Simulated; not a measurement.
Valence configurations of neutral livermorium (all share [Rn]). All-electron calculation, scalar-relativistic Kohn-Sham, LDA (Slater exchange, Perdew-Wang correlation), spin-polarised, spherical densities, finite nucleus; open shells are filled with parallel spins first (spin-orbit coupling, left out, can overturn this in heavy ions); Fermi nuclear charge, rms radius 6.12 fm (estimated from 0.836 A^(1/3) + 0.57 fm). Program: a radial shooting solver on a logarithmic mesh with Libxc functionals. Energies are relative to 5f14 6d10 7s2 7p4; eigenvalues in eV for spin up.

| valence | E (eV) | moment (Bohr magnetons) | e(5f) | e(6d) | e(7p) | e(7s) |
|---|---|---|---|---|---|---|
| 5f14 6d10 7s2 7p4 | 0.000 | 2 | -125.89 | -26.617 | -5.779 | -21.966 |
| 5f14 6d10 7s1 7p5 | 16.672 | 2 | -128.22 | -28.725 | -6.488 | -23.556 |
| 5f14 6d9 7s2 7p5 | 22.509 | 2 | -130.72 | -30.267 | -6.551 | -24.141 |
| 5f14 6d10 7p6 | 34.418 | 0 | -130.40 | -30.358 | -6.828 | - |
| 5f13.5 6d10 7s1.5 7p5 | 70.461 | 2 | -133.39 | -30.086 | -6.520 | -23.965 |
| 5f13 6d10 7s2 7p5 | 126.31 | 2 | -138.61 | -31.477 | -6.555 | -24.380 |
| 5f12 6d10 7s2 7p6 | 263.34 | 2 | -151.44 | -36.373 | -7.292 | -26.717 |

A standard periodic table (an extrapolation for this element) lists [Rn] 5f14 6d10 7s2 7p4 as the ground configuration; this level of theory agrees among the configurations tried. The energies are those of spherical high-spin densities, not of single terms.

Run times: 7 timed runs behind this needed 0.33 to 0.36 s of wall time each (median 0.34 s), on one thread of Arm Neoverse V2. The hosts were shared with other jobs, which can slow a run.
